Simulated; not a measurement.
Lu+, 70 electrons, occupied as [Xe] 4f14 7s2 (not the ground configuration). All-electron calculation, scalar-relativistic Kohn-Sham, OLYP, spin-unpolarised, spherical densities, finite nucleus; Fermi nuclear charge, rms radius 5.37 fm. Program: a radial shooting solver on a logarithmic mesh with Libxc functionals.

X-ray form factor f0, the Fourier transform of the density (f0(0) = 70):

sin(theta)/lambda (1/angstrom),f0 (electrons)
0.05,68.231
0.1,65.664
0.15,63.296
0.2,60.228
0.25,56.753
0.3,53.298
0.4,46.876
0.5,41.350
0.6,36.696
0.8,29.351
1,23.984
1.25,19.505
1.5,16.731
2,13.219

Cost: the run behind this took 0.21 s of wall time on one thread (processor not recorded).
